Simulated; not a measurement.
Q: Coulomb parameter of the 4d shell of the molybdenum ion Mo2+ in the model configuration [Kr] 4d3 5s1, as a second difference U = [E(n + 0.5) + E(n - 0.5) - 2 E(n)] / (0.5)^2 with all orbitals relaxed. "Bare": the charge of the atom changes with n. "Screened": the 5s shell takes up the change at fixed total charge, which measures U(4d,4d) + U(5s,5s) - 2 U(4d,5s). Method: scalar-relativistic Kohn-Sham, r2SCAN, spin-unpolarised, spherical densities, finite nucleus; meta-GGA in the generalised Kohn-Sham scheme; Fermi nuclear charge, rms radius 4.4091 fm; computed with a radial shooting solver on a logarithmic mesh with Libxc functionals. Estimate both.

A: U(bare) = 11.741 eV, U(screened by 5s) = 1.081 eV, against the Slater integral F0(4d,4d) = 14.898 eV with frozen orbitals.

Timing: 5 timed runs behind this took 0.09 s of wall time each, on one thread (processor not recorded).
